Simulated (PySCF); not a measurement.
Here is a job for PySCF.
```python
from pyscf import gto, scf, cc

mol = gto.M(
    atom='''
B    -0.579297    1.234690    0.548000
O    -1.391448   -0.011194    0.253351
B    -0.712762   -1.079500   -0.103568
O     0.612727   -1.178703   -0.332190
B     1.379527    0.029749   -0.325058
O     0.727033    1.071838    0.119027
H    -1.172806    2.106937   -0.042589
H    -1.347548   -2.079495   -0.215197
H     2.496513   -0.007675   -0.660589
''',
    basis='sto-3g',
    charge=0,
    spin=2,
    verbose=4,
)

mf = scf.UHF(mol)
mf.kernel()

mycc = cc.CCSD(mf)
mycc.kernel()
et = mycc.ccsd_t()
print('E(CCSD(T)) = %.10f' % (mycc.e_tot + et))
```

Q: What does this run give for the SCF-reference HOMO energy, SCF-reference dipole moment, MP2 correlation energy, nuclear repulsion energy, total energy, SCF-reference Mulliken (on the basis functions themselves) charges in atom order?

A: 
```json
{
  "SCF-reference HOMO energy": "-5.42 eV",
  "SCF-reference dipole moment": "2.61 D",
  "MP2 correlation energy": "-0.2542 Eh",
  "nuclear_repulsion_energy": "201.3611 Eh",
  "total_energy": "-296.8210 Eh",
  "SCF-reference Mulliken (on the basis functions themselves) charges in atom order": "B1 0.15, O2 -0.28, B3 0.42, O4 -0.36, B5 0.47, O6 -0.20, H7 -0.10, H8 -0.06, H9 -0.03"
}
```

These values belong to the state on which the SCF converged, which isn't shown to be the lowest.
